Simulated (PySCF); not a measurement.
Job file and geometry (Å, from GFN2-xTB) of an NMR shielding run on SMILES CP1(=[Se])CCCCC1, C$_{6}$H$_{13}$PSe, GIAO PBE0/pcSseg-1 NMR shielding, non-relativistic, gas phase (PySCF 2.14.0, density-fitted response routines); density fitting, a coarse starting grid and PySCF grid level 2 are the driver's defaults:

```
$ OMP_NUM_THREADS=1 python probes_run.py task.json out

{"job": {"kind": "nmr", "xc": "PBE0", "basis": "pcSseg-1"}, "charge": 0, "multiplicity": 1}
C     -2.219071    -0.475689     0.342796
P     -1.079255     0.315549    -0.853543
Se    -2.055090     1.085661    -2.538491
C     -0.128339     1.569420     0.093964
C      0.814516     0.956757     1.122644
C      1.799253    -0.023550     0.489266
C      1.109569    -1.266691    -0.067903
C      0.203522    -0.938463    -1.248597
H     -1.700019    -0.883774     1.206195
H     -2.941110     0.275106     0.661710
H     -2.752177    -1.268259    -0.180926
H     -0.847024     2.248914     0.561598
H      0.430432     2.146038    -0.650113
H      0.240000     0.444528     1.898002
H      1.370575     1.762968     1.607831
H      2.525455    -0.330967     1.244694
H      2.344572     0.477851    -0.313934
H      1.867300    -1.981306    -0.399690
H      0.532109    -1.747424     0.725212
H      0.783534    -0.519647    -2.077378
H     -0.307671    -1.830079    -1.623808
```

**Question.** Write the output of this run.

**Answer.** 
```
coarse grid: 76960 points
cycle   1  E = -2978.3518311030  dE = -4.220e-02  |g| = 7.536e-01  |ddm| = 4.227e+00
cycle   2  E = -2978.3545645902  dE = -2.733e-03  |g| = 5.237e-01  |ddm| = 1.456e+00
cycle   3  E = -2978.4113784793  dE = -5.681e-02  |g| = 1.978e-01  |ddm| = 9.576e-01
cycle   4  E = -2978.4209445066  dE = -9.566e-03  |g| = 4.511e-02  |ddm| = 3.019e-01
cycle   5  E = -2978.4213013902  dE = -3.569e-04  |g| = 1.719e-02  |ddm| = 8.041e-02
cycle   6  E = -2978.4213895434  dE = -8.815e-05  |g| = 1.871e-03  |ddm| = 3.132e-02
cycle   7  E = -2978.4213903684  dE = -8.250e-07  |g| = 9.158e-04  |ddm| = 3.577e-03
final grid: 162088 points
cycle   8  E = -2978.4214104712  dE = -1.638e-07  |g| = 1.056e-03  |ddm| = 4.176e-03
cycle   9  E = -2978.4214103251  dE =  1.460e-07  |g| = 1.290e-03  |ddm| = 2.115e-03
cycle  10  E = -2978.4214107372  dE = -4.120e-07  |g| = 8.458e-05  |ddm| = 1.204e-03
cycle  11  E = -2978.4214107386  dE = -1.485e-09  |g| = 9.138e-06  |ddm| = 8.833e-05
cycle  12  E = -2978.4214107387  dE = -2.592e-11  |g| = 5.108e-06  |ddm| = 1.541e-05
converged SCF energy = -2978.4214107387

GIAO shielding tensors (ppm)
atom      isotropic    diamagn.    paramagn.     s11        s22        s33       span
  0 C      166.483     253.987     -87.505    149.316    160.535    189.597     40.281
  1 P      297.804     963.040    -665.236    230.695    235.754    426.962    196.267
  2 Se    2092.788    2999.512    -906.724   1956.062   2032.081   2290.222    334.160
  3 C      144.827     253.982    -109.155    128.036    139.429    167.015     38.979
  4 C      159.233     248.034     -88.801    153.051    157.336    167.313     14.262
  5 C      156.692     248.023     -91.330    152.642    155.016    162.419      9.778
  6 C      159.201     248.021     -88.820    153.024    157.329    167.250     14.226
  7 C      144.784     253.987    -109.202    127.849    139.417    167.087     39.238
  8 H       29.658      32.107      -2.449     24.109     28.713     36.154     12.046
  9 H       30.211      29.375       0.836     26.443     27.848     36.342      9.899
 10 H       30.208      29.357       0.851     26.371     27.921     36.332      9.960
 11 H       29.537      31.073      -1.536     25.309     29.136     34.165      8.855
 12 H       29.709      31.526      -1.817     25.189     30.421     33.517      8.328
 13 H       30.394      31.753      -1.359     26.781     29.192     35.210      8.429
 14 H       29.666      29.631       0.035     23.836     27.612     37.549     13.713
 15 H       29.937      29.658       0.280     24.728     27.653     37.431     12.703
 16 H       30.541      30.990      -0.449     27.532     27.939     36.152      8.620
 17 H       29.662      29.622       0.040     23.840     27.601     37.546     13.705
 18 H       30.389      31.739      -1.349     26.777     29.178     35.214      8.437
 19 H       29.707      31.531      -1.824     25.180     30.443     33.497      8.317
 20 H       29.530      31.071      -1.540     25.292     29.150     34.148      8.856
```

Relativistic effects, spin–orbit coupling among them, are left out; they matter for Se and for the light atoms bonded to it.

Size and cost of the density-fitted run: 232 basis functions, 120 s wall time on 1 thread of an Arm Neoverse N1, shared host.
